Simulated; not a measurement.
Reactions of C2H2ClFOTi, SMILES `C#[C][Ti]([OH])([F])[Cl]`.

Program: an electronic-structure code. Geometries: PBE0-D4/def2-TZVP. ΔE: electronic, gas phase. CCSD(T)/CBS adds triple-zeta CCSD(T) − MP2 to the extrapolated MP2 energy (def2 sets, frozen cores). This one scheme is used for every species. def2 core potentials past Kr. For Ge, I, In, Se, Ti outer-core shells are correlated without core-valence functions, which leaves a few kJ/mol of doubt a bond. Scalar relativity is left out up to krypton. One conformer a species, not always the lowest.

| reaction | HF/CBS(def2) (kJ/mol) |
| --- | --- |
| `C#[C][Ti]([OH])([F])[Cl]` + H–F → `C#[C][Ti]([F])([F])[Cl]` + H₂O | -40 |
| `C#[C][Ti]([OH])([F])[Cl]` + `C[Se][InH2]` → `C[Se][Ti]([OH])([F])[Cl]` + `C#[C][InH2]` | 20 |
| `C#[C][Ti]([OH])([F])[Cl]` + `[F][GeH2][I]` → `[OH][Ti]([F])([Cl])[I]` + `C#[C][GeH2][F]` | -39 |
| `C#[C][Ti]([OH])([F])[Cl]` + `[OH][GeH2][CH2]Cl` → `[OH][Ti]([OH])([F])[Cl]` + `C#[C][GeH2][CH2]Cl` | -88 |
| `C#[C][Ti]([OH])([F])[Cl]` + NH₃ → `[NH2][Ti]([OH])([F])[Cl]` + `C#C` | -50 |
| `C#[C][Ti]([OH])([F])[Cl]` + HCl → `C#[C][Ti]([F])([Cl])[Cl]` + H₂O | -9 |
| `C#[C][Ti]([OH])([F])[Cl]` + H₂O → `[OH][Ti]([OH])([F])[Cl]` + `C#C` | -109 |

Question: Give the CCSD(T)/CBS values in the same order. (Best estimate.)

Answer: the program gave: -31, 2, -53, -89, -49, -20, -96 kJ/mol.

Largest T1 diagnostic: 0.024, for `[NH2][Ti]([OH])([F])[Cl]`.

Wall-clock times of runs on species here (2 to 10 atoms): PBE0-D4/def2-TZVP relaxation (18 runs), 0.65 s to 6.5 min each on 2 to 4 threads, plus one NVIDIA H100 GPU for one of the runs; PBE0-D4/def2-TZVP vibrational analysis (16 runs), 0.8 s to 7.5 min each on 2 to 4 threads. They ran on various AMD EPYC, Arm Neoverse and Intel Xeon processors (where recorded). Some hosts and some GPUs were shared, so the times are rough. The program was a development build.
